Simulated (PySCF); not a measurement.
Mean harmonic wavenumber (cm⁻¹) of eight boron compounds: PBE-D3(BJ) beside PBE0-D3(BJ), computed with PySCF for isolated molecules in the bases named; differences from unrounded values. The eight are the first of their class met in an unordered collection, after screening for sound electronic states; none was chosen by its value. Each level has its own optimised geometry.

```csv
molecule,basis,PBE0-D3(BJ),PBE-D3(BJ),difference
"B(CCH)(Cl)(Me) (C3H4BCl), SMILES C#CB(C)Cl",def2-SVP,1274,1233,-41
"C2H7BFNS, SMILES CN(C)B(F)S",def2-SVP,1335,1289,-46
"B(F)(Cl)(OEt) (C₂H₅BClFO), SMILES CCOB(F)Cl",def2-SVP,1305,1262,-44
"B(Cl)3(NH3) (BCl3H3N), SMILES ClB(Cl)Cl.N (of its parts, which are bonded in the computed structure), neutral, multiplicity 1",def2-SVP,1184,1138,-46
"C₂H₆BClO, SMILES CCOBCl",def2-SVP,1393,1347,-46
"B(F)(Me)(SeH) (CH₄BFSe), SMILES CB(F)[SeH]",def2-SVP,1267,1227,-40
"B(F)2(iPr) (C3H7BF2), SMILES CC(C)B(F)F",def2-SVP,1378,1335,-44
"C₂H₇BO₃, SMILES CCOB(O)O",def2-SVP,1409,1359,-50
```

PBE-D3(BJ) lies below PBE0-D3(BJ) in 8 and above it in 0 of the eight; the mean signed difference is -45 and the largest -50 cm⁻¹.
